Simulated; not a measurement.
`FC/C(F)=C\C(F)(F)F` + `N=CF` → `F/C=N\CF` + `F/C=C/C(F)(F)F` at 400 K and 1 bar (substitution at a C–C bond).

Isolated molecules relaxed with PBE0-D4/def2-TZVP; ΔE leaves out vibrations. CBS: MP2 limit from def2 TZ/QZ plus the TZ coupled-cluster correction, frozen cores. This one scheme is used for every species. Double bonds are as drawn, so ΔE can hold a change between cis and trans. Each species was taken in one conformer, which may not be the lowest.

```csv
species,CCSD(T)/CBS energy (Eh),H − E (kJ/mol),S (J/(mol·K))
`FC/C(F)=C\C(F)(F)F`,-652.93983,225.9,434.7
`N=CF`,-193.72220,103.2,262.4
`F/C=N\CF`,-332.15645,167.2,326.4
`F/C=C/C(F)(F)F`,-514.50049,162.0,369.3
```

H − E and S are ideal-gas, rigid-rotor, harmonic terms from PBE0-D4/def2-TZVP, for one conformer and one mirror image of each species. 1 Eh = 2625.50 kJ/mol, R = 8.31446 J/(mol·K).

Problem. By hand: ΔE, ΔH, ΔS and ΔG.

Solution. ΔE = (-332.15645) + (-514.50049) − (-652.93983) − (-193.72220) = 0.00509 Eh = 13.4 kJ/mol. Δ(H − E) = 167.2 + 162.0 − 225.9 − 103.2 = 0.1, so ΔH = 13.5 kJ/mol. ΔS = 326.4 + 369.3 − 434.7 − 262.4 = -1.4 J/(mol·K). ΔG = 13.5 − 400 × (-1.4)/1000 = 14.1 kJ/mol.

Problem. By hand: the equilibrium constant, and the temperature at which ΔG would vanish if ΔH and ΔS stayed fixed.

Solution. log₁₀ K = −ΔG/(RT ln 10) = -1.8. ΔH and −TΔS have one sign here, so there is no such temperature. One of them is within its doubt of zero, so this could turn.

The number of gas molecules stays the same, so ΔS is small and ΔH decides. A doubt of 5 kJ/mol in ΔE shifts log₁₀ K by 0.7 here. Other conformers and mirror images would add mixing entropy, several J/(mol·K) or more a flexible species. Modes under 60 cm⁻¹, often nearly free rotors, make the harmonic entropy too high. These are equilibria of isolated gas molecules and say nothing of rates. Largest T1 diagnostic: 0.013 (customary marks: 0.02 for closed shells, 0.045 for open ones).

Wall-clock times of runs on species here (5 to 12 atoms): PBE0-D4/def2-TZVP relaxation (4 runs), 7 s to 3.1 min each on 2 threads, plus one NVIDIA H100 GPU for 2 of the runs; PBE0-D4/def2-TZVP vibrational analysis (4 runs), 18 s to 1.9 min each on 2 threads, plus one NVIDIA H100 GPU for 2 of the runs. They ran on various AMD EPYC and Arm Neoverse processors (where recorded). Some hosts and some GPUs were shared with other jobs. The program was a development build.
